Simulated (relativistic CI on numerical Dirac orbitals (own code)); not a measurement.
# Fm LX: computed level list

Calculated at this level of theory: Dirac-Coulomb-Breit CI, separate exchange-only KLI orbitals for each configuration, a model potential for QED, unscaled Slater integrals (own radial code, finite nucleus).

Configuration list (outside the closed core [Ar] 3d10): 4s²4p⁶4d⁵, 4s²4p⁶4d⁴4f, 4s²4p⁵4d⁶, 4s²4p⁵4d⁵4f, 4s4p⁶4d⁶, 4s4p⁶4d⁵4f, 4s²4p⁶4d⁴5s, 4s²4p⁶4d³4f5s, 4s²4p⁶4d⁴5p, 4s²4p⁶4d⁴5d, 4s²4p⁵4d⁵5s, 4s²4p⁶4d⁴5f, 4p⁶4d⁶4f, 4s²4p⁶4d³5s5p, 4s4p⁶4d⁴4f5s, 4s²4p⁶4d⁴5g, 4s²4p⁶4d⁴6s, 4p⁶4d⁷, 4p⁵4d⁸, 4p⁵4d⁷4f, 4s²4p⁶4d³5s², 4s²4p⁶4d²4f5s², 4s²4p⁵4d³4f5s², 4s4p⁶4d³4f5s². Double excitations out of closed p, d and f shells are left out; levels of such configurations are missing from the list, as are those of other unlisted configurations, and high levels can miss mixing partners. These lack a partner that the ground configuration has and come out too high: 4s²4p⁵4d⁵5s.

The lowest level is 4s²4p⁶4d⁵ ²D5/2, with 28 % of that term; Hund's rules for 4s²4p⁶4d⁵ give ⁶S with J = 5/2, of which the calculation keeps J, while another term leads.

| No. | Configuration | Term | J | E (eV) | % | jj configuration (%) |
| --- | --- | --- | --- | --- | --- | --- |
| 1 | 4s²4p⁶4d⁵ | ²D | 5/2 | 0.000 | 28 | 4d5/2 (99) |
| 2 | 4s²4p⁶4d⁵ | ⁶S | 5/2 | 79.245 | 29 | 4d3/2^3 4d5/2^2 (98) |
| 3 | 4s²4p⁶4d⁵ | ⁴G | 7/2 | 86.272 | 29 | 4d3/2^3 4d5/2^2 (99) |
| 4 | 4s²4p⁶4d⁵ | ²H | 11/2 | 87.227 | 47 | 4d3/2^3 4d5/2^2 (99) |
| 5 | 4s²4p⁶4d⁵ | ⁴D | 3/2 | 87.724 | 38 | 4d3/2^3 4d5/2^2 (99) |
| 6 | 4s²4p⁶4d⁵ | ²G | 9/2 | 90.768 | 37 | 4d3/2^3 4d5/2^2 (99) |
| 7 | 4s²4p⁶4d⁵ | ²D | 5/2 | 93.643 | 40 | 4d3/2^3 4d5/2^2 (98) |
| 8 | 4s²4p⁶4d⁵ | ²F | 7/2 | 95.864 | 40 | 4d3/2^3 4d5/2^2 (99) |
| 9 | 4s²4p⁶4d⁵ | ²S | 1/2 | 96.765 | 36 | 4d3/2^3 4d5/2^2 (97) |
| 10 | 4s²4p⁶4d⁵ | ²D | 3/2 | 108.920 | 66 | 4d3/2^3 4d5/2^2 (98) |
| 11 | 4s²4p⁶4d⁵ | ⁶S | 5/2 | 164.844 | 39 | 4d3/2^2 4d5/2^3 (98) |
| 12 | 4s²4p⁶4d⁵ | ⁴D | 7/2 | 170.546 | 52 | 4d3/2^2 4d5/2^3 (99) |
| 13 | 4s²4p⁶4d⁵ | ⁴G | 11/2 | 170.854 | 51 | 4d3/2^2 4d5/2^3 (99) |
| 14 | 4s²4p⁶4d⁵ | ⁴G | 9/2 | 172.118 | 65 | 4d3/2^2 4d5/2^3 (99) |
| 15 | 4s²4p⁶4d⁵ | ²I | 13/2 | 174.300 | 99 | 4d3/2^2 4d5/2^3 (99) |
| 16 | 4s²4p⁶4d⁵ | ⁴D | 1/2 | 175.326 | 79 | 4d3/2^2 4d5/2^3 (99) |
| 17 | 4s²4p⁶4d⁵ | ²F | 5/2 | 176.933 | 42 | 4d3/2^2 4d5/2^3 (99) |
| 18 | 4s²4p⁶4d⁵ | ⁴P | 3/2 | 177.076 | 54 | 4d3/2^2 4d5/2^3 (99) |
| 19 | 4s²4p⁶4d⁵ | ²H | 9/2 | 180.870 | 52 | 4d3/2^2 4d5/2^3 (99) |
| 20 | 4s²4p⁶4d⁵ | ²G | 7/2 | 181.904 | 61 | 4d3/2^2 4d5/2^3 (99) |
| 21 | 4s²4p⁶4d⁵ | ²D | 3/2 | 183.121 | 81 | 4d3/2^2 4d5/2^3 (97) |
| 22 | 4s²4p⁶4d⁵ | ⁴F | 5/2 | 183.590 | 66 | 4d3/2^2 4d5/2^3 (99) |
| 23 | 4s²4p⁶4d⁵ | ⁴P | 1/2 | 187.881 | 51 | 4d3/2^2 4d5/2^3 (96) |
| 24 | 4s²4p⁶4d⁵ | ²G | 7/2 | 188.071 | 49 | 4d3/2^2 4d5/2^3 (99) |
| 25 | 4s²4p⁶4d⁵ | ²G | 9/2 | 193.187 | 81 | 4d3/2^2 4d5/2^3 (99) |
| 26 | 4s²4p⁶4d⁵ | ²P | 3/2 | 202.385 | 74 | 4d3/2^2 4d5/2^3 (99) |
| 27 | 4s²4p⁶4d⁵ | ²D | 5/2 | 205.886 | 82 | 4d3/2^2 4d5/2^3 (98) |
| 28 | 4s²4p⁶4d⁵ | ⁴P | 5/2 | 258.278 | 33 | 4d3/2 4d5/2^4 (98) |
| 29 | 4s²4p⁶4d⁵ | ²F | 7/2 | 264.373 | 28 | 4d3/2 4d5/2^4 (99) |
| 30 | 4s²4p⁶4d⁵ | ²H | 11/2 | 265.419 | 53 | 4d3/2 4d5/2^4 (99) |
| 31 | 4s²4p⁶4d⁵ | ⁴D | 3/2 | 266.327 | 33 | 4d3/2 4d5/2^4 (99) |
| 32 | 4s²4p⁶4d⁵ | ²G | 9/2 | 269.464 | 47 | 4d3/2 4d5/2^4 (99) |
| 33 | 4s²4p⁶4d⁵ | ²D | 5/2 | 272.606 | 54 | 4d3/2 4d5/2^4 (98) |
| 34 | 4s²4p⁶4d⁵ | ²G | 7/2 | 274.581 | 47 | 4d3/2 4d5/2^4 (99) |
| 35 | 4s²4p⁶4d⁵ | ²S | 1/2 | 278.132 | 39 | 4d3/2 4d5/2^4 (97) |
| 36 | 4s²4p⁶4d⁵ | ²D | 3/2 | 289.716 | 73 | 4d3/2 4d5/2^4 (98) |
| 37 | 4d⁴(3P)4f | ⁴G° | 5/2 | 312.245 | 29 | 4d3/2^4 4f5/2 (98) |
| 38 | 4d⁴(1S)4f | ²F° | 7/2 | 343.688 | 14 | 4d3/2^4 4f7/2 (73) |
| 39 | 4p⁵4d⁶(3F) | ⁴G° | 11/2 | 352.317 | 43 | 4p3/2^3 4d5/2^2 (97) |
| 40 | 4p⁵4d⁶(1D) | ²D° | 5/2 | 357.118 | 31 | 4p3/2^3 4d5/2^2 (97) |
| 41 | 4s²4p⁶4d⁵ | ²D | 5/2 | 357.232 | 34 | 4d5/2^5 (99) |
| 42 | 4p⁵4d⁶(3F) | ⁴F° | 9/2 | 359.801 | 39 | 4p3/2^3 4d5/2^2 (97) |
| 43 | 4p⁵4d⁶(3P) | ⁴D° | 7/2 | 363.290 | 29 | 4p3/2^3 4d5/2^2 (72) |
| 44 | 4p⁵4d⁶(1D) | ²P° | 1/2 | 365.997 | 42 | 4p3/2^3 4d5/2^2 (97) |
| 45 | 4p⁵4d⁶(3F) | ⁴D° | 7/2 | 373.445 | 27 | 4p3/2^3 4d5/2^2 (84) |
| 46 | 4p⁵4d⁶(3F) | ²D° | 5/2 | 373.713 | 17 | 4p3/2^3 4d5/2^2 (62) |
| 47 | 4p⁵4d⁶(1S) | ²P° | 3/2 | 375.990 | 19 | 4p3/2^3 4d5/2^2 (71) |
| 48 | 4p⁵4d⁶(1S) | ²P° | 3/2 | 379.696 | 36 | 4p3/2^3 4d5/2^2 (95) |
| 49 | 4d⁴(5D)4f | ⁶H° | 5/2 | 392.796 | 24 | 4d3/2^3 4d5/2 4f5/2 (96) |
| 50 | 4d⁴(5D)4f | ⁶H° | 7/2 | 394.493 | 25 | 4d3/2^3 4d5/2 4f5/2 (97) |
| 51 | 4d⁴(3P)4f | ⁴F° | 3/2 | 395.060 | 38 | 4d3/2^3 4d5/2 4f5/2 (99) |
| 52 | 4d⁴(1G)4f | ²I° | 11/2 | 395.981 | 28 | 4d3/2^3 4d5/2 4f5/2 (98) |
| 53 | 4d⁴(3F)4f | ⁴I° | 9/2 | 398.248 | 25 | 4d3/2^3 4d5/2 4f5/2 (98) |
| 54 | 4d⁴(1D)4f | ²G° | 7/2 | 401.327 | 23 | 4d3/2^3 4d5/2 4f5/2 (98) |
| 55 | 4d⁴(1D)4f | ²F° | 5/2 | 401.774 | 28 | 4d3/2^3 4d5/2 4f5/2 (98) |
| 56 | 4d⁴(1G)4f | ²K° | 13/2 | 402.152 | 28 | 4d3/2^3 4d5/2 4f5/2 (97) |
| 57 | 4d⁴(1G)4f | ²H° | 9/2 | 402.305 | 27 | 4d3/2^3 4d5/2 4f5/2 (97) |
| 58 | 4d⁴(1D)4f | ²D° | 3/2 | 404.704 | 23 | 4d3/2^3 4d5/2 4f5/2 (96) |
| 59 | 4d⁴(3D)4f | ⁴P° | 1/2 | 406.231 | 28 | 4d3/2^3 4d5/2 4f5/2 (96) |
| 60 | 4d⁴(3G)4f | ⁴H° | 7/2 | 408.410 | 25 | 4d3/2^3 4d5/2 4f5/2 (96) |
| 61 | 4d⁴(1D)4f | ²H° | 9/2 | 411.271 | 22 | 4d3/2^3 4d5/2 4f5/2 (93) |
| 62 | 4d⁴(3F)4f | ⁴G° | 5/2 | 413.315 | 26 | 4d3/2^3 4d5/2 4f5/2 (95) |
| 63 | 4d⁴(1F)4f | ²I° | 11/2 | 414.396 | 22 | 4d3/2^3 4d5/2 4f5/2 (94) |
| 64 | 4d⁴(3F)4f | ⁴F° | 3/2 | 415.209 | 33 | 4d3/2^3 4d5/2 4f5/2 (96) |
| 65 | 4d⁴(3F)4f | ⁴D° | 1/2 | 415.746 | 44 | 4d3/2^3 4d5/2 4f5/2 (94) |
| 66 | 4d⁴(3P)4f | ⁴G° | 9/2 | 421.178 | 22 | 4d3/2^3 4d5/2 4f7/2 (95) |
| 67 | 4s²4p⁶4d⁴4f | ²D° | 5/2 | 423.995 | 15 | 4d3/2^3 4d5/2 4f7/2 (83) |
| 68 | 4d⁴(3P)4f | ⁴D° | 7/2 | 425.715 | 17 | 4d3/2^3 4d5/2 4f7/2 (85) |
| 69 | 4d⁴(1G)4f | ²H° | 11/2 | 429.753 | 26 | 4d3/2^3 4d5/2 4f7/2 (90) |
| 70 | 4d⁴(3F)4f | ⁴I° | 15/2 | 429.807 | 30 | 4d3/2^3 4d5/2 4f7/2 (95) |

Energies count from the lowest computed level; ° marks odd parity. Percentages are summed over parent terms; the parents shown are those of the largest component, closed shells are left out there. Filled j subshells are mostly left out of the jj labels.

The mean weight of the leading LS term, summed over parents, in these 70 levels is 40 %, and that of the leading jj configuration (from the same eigenvectors) 95 %, so jj coupling describes them better and the LS labels are nominal.

At this charge energies of transitions that change n are usually good to better than 1 %, and those within a shell (Δn = 0) to a few per cent.

LS names give the leading component of a level, which can be under half, so a name can repeat, a term be missing and a line seem to break the LS rules.

Cost: the calculation behind this took 16 s (wall time) on one thread of Intel Xeon Platinum 8375C (Ice Lake). The host was shared, so the time is rough.
